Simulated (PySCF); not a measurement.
## Computed vibrations of ThO2(CO)4

ThO2(CO)4 (singlet). PySCF 2.14.0, RKS PBE0, Th Stuttgart RSC 1997 with ECP60, O def2-SVP, C def2-SVP; non-relativistic Hamiltonian with scalar-relativistic core potentials where named; density fitting; no spin-orbit coupling. Central differences of gradients.

```xyz
11

Th    0.0000    0.0000    0.0000
O     0.0000    0.0000    1.9166
O     0.0000    0.0000   -1.9166
C     2.9192    0.0000    0.0000
O     4.0442    0.0000    0.0000
C     0.0000    2.9192    0.0000
O     0.0000    4.0442    0.0000
C    -2.9192    0.0000    0.0000
O    -4.0442    0.0000    0.0000
C     0.0000   -2.9192    0.0000
O     0.0000   -4.0442    0.0000
```

Run from Python with OMP_NUM_THREADS=4. Where DIIS fails, smearing, a level shift and second-order steps follow.
It took 5.8 min on 4 threads of Arm Neoverse N1, with other jobs on the host.

(1) What are the harmonic wavenumbers and infrared intensities?

(2) Is this a minimum?

Results:

(1) Modes are labelled in D4h; negative numbers are unstable modes, those under 60 cm⁻¹ near the noise; a finer grid moves soft modes by up to 10 cm⁻¹.
| cm⁻¹ | km/mol | symmetry |
| --- | --- | --- |
| -112 | – | eu |
| -112 | – | eu |
| -35 | – | eg |
| -35 | – | eg |
| -12 | – | eu |
| -12 | – | eu |
| -8 | – | b2g |
| 9 | 0.0 | b2u |
| 10 | 1.0 | a2u |
| 131 | 0.1 | eu |
| 131 | 0.1 | eu |
| 133 | 0.0 | b1g |
| 135 | 0.0 | a1g |
| 146 | 0.0 | a2g |
| 150 | 0.0 | eu |
| 150 | 0.0 | eu |
| 157 | 0.0 | b2g |
| 231 | 0.0 | b2u |
| 234 | 5.0 | a2u |
| 242 | 0.0 | eg |
| 242 | 0.0 | eg |
| 725 | 0.0 | a1g |
| 754 | 480.1 | a2u |
| 2289 | 0.0 | b1g |
| 2290 | 474.9 | eu |
| 2290 | 474.9 | eu |
| 2298 | 0.0 | a1g |

(2) No: 4 unstable (and 3 more above −25 cm⁻¹, within the noise); the lowest moves the atoms so:
```
Th   0.04 -0.07  0.00
O   -0.32  0.62  0.00
O   -0.32  0.62  0.00
C    0.02 -0.08  0.00
O    0.02  0.01  0.00
C    0.04 -0.03  0.00
O    0.00 -0.03  0.00
C    0.02 -0.08  0.00
O    0.02  0.01  0.00
C    0.04 -0.03  0.00
O    0.00 -0.03  0.00
```
